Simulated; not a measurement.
Og80+, 38 electrons, occupied as [Kr] 5s2 (not the ground configuration). Method: Dirac Kohn-Sham, PBE, spin-unpolarised, spherical densities, point nucleus; computed with a radial shooting solver on a logarithmic mesh with Libxc functionals.

Spin-orbit splittings of the eigenvalues, e(l+1/2) - e(l-1/2), with zeta = 2 splitting/(2l+1) and mean radii in bohr:

shell  occ.  splitting (eV)  zeta (eV)  <r> j=l-1/2  <r> j=l+1/2
2p        6           14990       9992      0.02720      0.04188
3p        6            3781       2521      0.08730       0.1122
3d       10           599.5      239.8      0.09518       0.1016
4p        6            1320      879.9       0.1871       0.2232
4d        0           218.0      87.20       0.2101       0.2184
5p        0           597.9      398.6       0.3265       0.3735

Timing: the run behind this took 0.09 s of wall time on one thread (processor not recorded).
